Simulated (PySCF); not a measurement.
Cu(acnac)(C2Me2), C9H14CuNO (singlet state).
Cartesian coordinates in Å at the PBE0-D3(BJ)/def2-SVP level; atoms count from 1:
```
atom  x, y, z in Å
Cu1   -0.4906   -0.7165    0.0515
O2     1.3098   -0.3241   -0.5925
C3     1.8045    0.8415   -0.5491
C4     3.2041    0.9846   -1.1045
C5     1.1806    1.9926   -0.0469
C6    -0.1202    2.0776    0.5041
C7    -0.5620    3.4440    0.9667
N8    -0.9446    1.0623    0.6261
H9     3.2058    1.6435   -1.9869
H10    3.8824    1.4311   -0.3616
H11    3.5829   -0.0032   -1.3957
H12    1.7561    2.9197   -0.0854
H13    0.1524    3.8553    1.6959
H14   -1.5581    3.4147    1.4317
H15   -0.5953    4.1431    0.1168
H16   -1.8284    1.3334    1.0462
C17   -1.7761   -2.2110    0.2656
C18   -3.1255   -2.1816    0.8408
C19   -0.7327   -2.6376   -0.2768
C20    0.2880   -3.4776   -0.9089
H21   -3.7848   -1.5149    0.2641
H22   -3.5725   -3.1884    0.8440
H23   -3.1077   -1.8088    1.8762
H24    0.0435   -4.5464   -0.8053
H25    1.2765   -3.2884   -0.4660
H26    0.3705   -3.2389   -1.9801
```

The closed-shell ground state was solved at several levels (PySCF, density fitting, gas phase, non-relativistic).

```tsv
level	basis functions	total energy (Eh)	HOMO (eV)	LUMO (eV)	gap (eV)	dipole (D)
CAM-B3LYP/def2-SVPD	369	-2121.1950	-6.80	0.79	7.59	2.06
PBE0/pcSseg-1 (pcSseg-2 on Cu)	330	-2121.0707	-5.51	-0.16	5.35	2.01
PBE/pcSseg-1 (pcSseg-2 on Cu)	330	-2121.0558	-4.45	-1.11	3.34	1.89
```

Q: Estimate the row for B3LYP/pcSseg-1 (pcSseg-2 on Cu), a basis of 330 functions; the other rows only guide the guess.

A: Total energy -2121.9551 Eh, HOMO -5.30 eV, LUMO -0.35 eV, gap 4.95 eV, dipole 2.01 D.

Q: Over all these levels, which gives the widest orbital gap and which the narrowest?

A: CAM-B3LYP/def2-SVPD (range-separated hybrid) has the widest, 7.59 eV, and PBE/pcSseg-1 (pcSseg-2 on Cu) (GGA) the narrowest, 3.34 eV. Functional and basis both differ between the two, so the spread mixes both effects.

Q: In the pcSseg-1 (pcSseg-2 on Cu) basis, how does the gap go with the fixed share of exact exchange?

A: PBE (0 %) 3.34 eV; B3LYP (20 %) 4.95 eV; PBE0 (25 %) 5.35 eV. Each rise in the share widens the gap here.

Q: How far do the dipole and the HOMO energy spread over the levels?

A: The dipole runs from 1.89 to 2.06 D (mean 1.99 D) and the HOMO from -6.80 to -4.45 eV.

Wall-clock times with 26 atoms in the input: B3LYP/pcSseg-1 Cu:pcSseg-2 NMR shielding, 99 s; PBE0/pcSseg-1 Cu:pcSseg-2 NMR shielding, 2.1 min; PBE/pcSseg-1 Cu:pcSseg-2 NMR shielding, 2.9 min; TDDFT CAM-B3LYP/def2-SVPD, 3.6 min. They ran on 2 threads of AMD EPYC 7R43. The times give a sense of scale, and aren't a controlled comparison. The hosts were shared with other jobs, which can slow a run.
